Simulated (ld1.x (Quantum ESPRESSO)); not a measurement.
## PBE PAW dataset for platinum (Pt), scalar-relativistic all-electron reference.

- Element: Pt
- Generator: ld1.x (Quantum ESPRESSO) 7.5
- Type: PAW
- Functional: PBE
- Relativity: scalar-relativistic
- Frozen core: [Kr] 4d10 4f14
- Valence charge: 18
- Reference configuration: 5s2 5p6 5d7 6s0 6p0 (charge +3)
- Partial waves: 5s (bound): rcut 1.20, rcutus 1.60 bohr; 6s (bound, empty): rcut 1.20, rcutus 1.60 bohr; 5p (bound): rcut 1.40, rcutus 1.60 bohr; 6p (bound, empty): rcut 1.40, rcutus 1.60 bohr; 5d (bound): rcut 1.45, rcutus 1.80 bohr; 5d channel at -2.3 Ry: rcut 1.45, rcutus 1.80 bohr
- Local potential: all-electron potential smoothed inside 1.70 bohr (lloc = -1)
- Core correction: Bessel-smoothed model core, default radius (core density twice the valence density)
- Augmentation charge: PSQ, inside the norm-conserving radii

All-electron outer shells of the reference configuration (PBE, scalar-relativistic, ld1.x):

```tsv
shell	level (eV)	outermost node (bohr)	outermost maximum (bohr)
5s	-137.04	0.49	0.87
4f	-105.61	–	0.38
5p	-90.85	0.53	0.98
5d	-38.77	0.57	1.23
6s	-32.36	1.12	2.10
6p	-23.14	1.31	2.57
```

(1) Is the overlap operator S = 1 + Σ q|β⟩⟨β| positive definite (Bessel basis up to 400 Ry)?

## Answers

(1) No: its lowest eigenvalue is -0.600, in the p channel, so the generalised eigenproblem breaks down once the basis is large enough.

Test run stopped at test 1 of 7 (negative rho).

The ghost test of this file was not conclusive. Its overlap operator is not positive definite in a basis up to 400 Ry (lowest eigenvalue p -0.60), so the file is unfit for use: the generalised eigenproblem breaks down once the basis is large enough, and its test numbers describe a broken file.

Time and hardware: the calculation behind this took 1.6 s (wall time) on one thread (processor not recorded).
